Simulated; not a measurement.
Rh4+, configuration [Ar] 3d10 4s1 4p6 4d5 5s1 (not the ground configuration). Calculated with a radial shooting solver on a logarithmic mesh with Libxc functionals: scalar-relativistic Kohn-Sham, LDA (Slater exchange, Perdew-Zunger correlation), spin-polarised, spherical densities, finite nucleus; open shells are filled with parallel spins first (spin-orbit coupling, left out, can overturn this in heavy ions); Fermi nuclear charge, rms radius 4.4945 fm.

Normalised radial functions P(r) = r R(r), r in bohr:

r	3d down	4s down	4p down
0.003893	0.0002	0.1351	0.0076
0.005901	0.0005	0.1810	0.0160
0.008945	0.0016	0.2288	0.0329
0.01356	0.0051	0.2617	0.0658
0.02056	0.0157	0.2472	0.1252
0.03116	0.0462	0.1396	0.2193
0.04723	0.1272	-0.0863	0.3353
0.0716	0.3165	-0.3544	0.4028
0.1077	0.6734	-0.4162	0.2824
0.1632	1.1945	-0.0175	-0.1261
0.2474	1.6201	0.5821	-0.5717
0.3751	1.5441	0.4741	-0.4285
0.5686	0.9293	-0.5555	0.4505
0.8619	0.2999	-1.1994	1.1123
1.307	0.0407	-0.7468	0.8327
1.981	0.0016	-0.1743	0.2605
3.002	0.0000	-0.0122	0.0286
4.551	0.0000	-0.0002	0.0007
6.899	0.0000	0.0000	0.0000

3d down: eigenvalue -364.25 eV, 0 radial nodes, <r> = 0.370 bohr, 90 % of the charge inside 0.587 bohr. 4s down (empty): eigenvalue -138.93 eV, 3 radial nodes at r = 0.0412, 0.165, 0.465 bohr, <r> = 0.955 bohr, 90 % of the charge inside 1.38 bohr. 4p down: eigenvalue -105.72 eV, 2 radial nodes at r = 0.147, 0.470 bohr, <r> = 1.04 bohr, 90 % of the charge inside 1.52 bohr.

Run time: the run behind this took 0.18 s (wall time) on one thread of Intel Xeon Platinum 8375C. The host was shared with other jobs, which can slow a run.
